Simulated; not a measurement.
Ac, configuration [Rn] 6d1 7s2.

All-electron calculation, Dirac Kohn-Sham, BLYP, spin-unpolarised, spherical densities, point nucleus; open shells fill j = l - 1/2 first. Program: a radial shooting solver on a logarithmic mesh with Libxc functionals.

Energy parts (Ry):
| part | energy |
|---|---|
| total | -51574.6650 |
| kinetic | 62212.7059 |
| electron-nucleus | -132259.7932 |
| Hartree | 19376.0418 |
| exchange-correlation | -903.6194 |

Orbitals (lengths in bohr, moments of r in powers of bohr; r(90%) holds 90 % of the orbital's charge):
| orbital | occ. | eigenvalue (Ry) | <1/r> | r(90%) |
|---|---|---|---|---|
| 1s1/2 | 2 | -7856.987 | 116.1 | 0.0264 |
| 2s1/2 | 2 | -1448.837 | 29.12 | 0.0938 |
| 2p1/2 | 2 | -1395.276 | 29.01 | 0.0815 |
| 2p3/2 | 4 | -1156.239 | 21.93 | 0.0945 |
| 3s1/2 | 2 | -361.1547 | 10.62 | 0.228 |
| 3p1/2 | 2 | -336.9031 | 10.52 | 0.220 |
| 3p3/2 | 4 | -282.3201 | 8.649 | 0.244 |
| 3d3/2 | 4 | -243.5633 | 8.552 | 0.219 |
| 3d5/2 | 6 | -232.3088 | 8.163 | 0.226 |
| 4s1/2 | 2 | -89.66599 | 4.541 | 0.484 |
| 4p1/2 | 2 | -78.86959 | 4.428 | 0.488 |
| 4p3/2 | 4 | -64.88579 | 3.784 | 0.538 |
| 4d3/2 | 4 | -47.58669 | 3.600 | 0.551 |
| 4d5/2 | 6 | -44.99624 | 3.464 | 0.566 |
| 4f5/2 | 6 | -22.32503 | 3.180 | 0.587 |
| 4f7/2 | 8 | -21.67268 | 3.129 | 0.595 |
| 5s1/2 | 2 | -19.19182 | 1.983 | 1.01 |
| 5p1/2 | 2 | -15.13219 | 1.869 | 1.07 |
| 5p3/2 | 4 | -11.99165 | 1.633 | 1.18 |
| 5d3/2 | 4 | -6.09155 | 1.402 | 1.38 |
| 5d5/2 | 6 | -5.63776 | 1.352 | 1.43 |
| 6s1/2 | 2 | -2.94064 | 0.8256 | 2.28 |
| 6p1/2 | 2 | -1.81762 | 0.7234 | 2.61 |
| 6p3/2 | 4 | -1.32431 | 0.6271 | 2.98 |
| 6d3/2 | 1 | -0.16337 | 0.3730 | 5.52 |
| 6d5/2 | 0 | -0.13630 | 0.3507 | 5.90 |
| 7s1/2 | 2 | -0.27454 | 0.2880 | 6.39 |

The highest occupied level is 6d3/2 at -2.223 eV. Summed over all electrons, <r^2> = 111.6 bohr^2, which gives a Langevin (diamagnetic) susceptibility term of -88.4 x 10^-6 cm^3/mol. The density falls to 0.001 e/bohr^3 at r = 5.53 bohr.

Time and hardware: the calculation behind this took 0.32 s of wall time on one thread (processor not recorded).
